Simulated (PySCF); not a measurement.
# Finite-field polarisability of Tl+ (thallium, charge +1)

[Xe] 4f14 5d10 6s2, closed-shell 1S. Calculation: PySCF 2.14, in def2-TZVPPD with the def2 core potential (60 electrons); a scalar-relativistic core potential. Frozen: 5s2 5p6 5d10. Energy changes in a uniform field (μhartree):

| axis | F (au) | HF | MP2 | CCSD | CCSD(T) |
| --- | --- | --- | --- | --- | --- |
| x | 0.0029 | -101.392 | -98.823 | -97.229 | -97.229 |
| x | 0.0058 | -405.648 | -395.373 | -389.000 | -389.000 |

(1) Derive α along x at CCSD(T) from the two fields.

(2) And the mean polarisability at each level?

Results:

(1) With ΔE = −αF²/2 − γF⁴/24, α = −(16 ΔE(F) − ΔE(2F))/(6F²) = 23.12 bohr³.

(2) HF 24.11, MP2 23.50, CCSD 23.12, CCSD(T) 23.12 bohr³.
